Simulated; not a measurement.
Reactions of C₄H₅NO₂, SMILES `COC(=O)CC#N`.

Isolated molecules relaxed with PBE0-D4/def2-TZVP; ΔE leaves out vibrations. CBS: MP2 limit from def2 TZ/QZ plus the TZ coupled-cluster correction, frozen cores. This one scheme is used for every species. DFT in def2-TZVPP. For Br outer-core shells are correlated without core-valence functions, which leaves a few kJ/mol of doubt a bond. Scalar relativity is left out up to krypton. Each species was taken in one conformer, which may not be the lowest.

| reaction | B2PLYP (kcal/mol) | r2SCAN-D4 (kcal/mol) | ωB97X-V (kcal/mol) | PBE-D4 (kcal/mol) | CCSD(T)/CBS(def2) (kcal/mol) |
| --- | --- | --- | --- | --- | --- |
| `COC(=O)CC#N` + HBr → `N#CCBr` + `COC=O` | 10.2 | 12.0 | 11.9 | 10.4 | 11.2 |
| `COC(=O)CC#N` + CH₄ → `CCC(=O)OC` + `C#N` | 6.0 | 7.0 | 5.4 | 7.4 | 4.2 |
| `COC(=O)CC#N` + `OBO` → `N#COBO` + `COC(C)=O` | 16.2 | 15.3 | 15.9 | 15.2 | 17.8 |
| `COC(=O)CC#N` + CH₃OH → dimethyl carbonate + acetonitrile | -12.3 | -13.4 | -13.1 | -11.6 | -11.0 |
| `COC(=O)CC#N` + `CCCO` → `CCCOC(=O)OC` + acetonitrile | -12.1 | -13.1 | -13.0 | -11.3 | -11.1 |
| `COC(=O)CC#N` + `[CH3][AlH2]` → `N#C[CH2][AlH2]` + `COC(C)=O` | -6.7 | -7.3 | -6.5 | -6.9 | -6.6 |

Largest T1 diagnostic: 0.015, for `COC=O`.

Wall times of runs on species here: PBE0-D4/def2-TZVP vibrational analysis (15 runs), 1.7 s to 2.5 min each. They ran on 2 to 4 threads of various AMD EPYC, Arm Neoverse and Intel Xeon processors (where recorded), plus one NVIDIA H100 GPU for 2 of the runs. Some shared hosts and GPUs; development build.
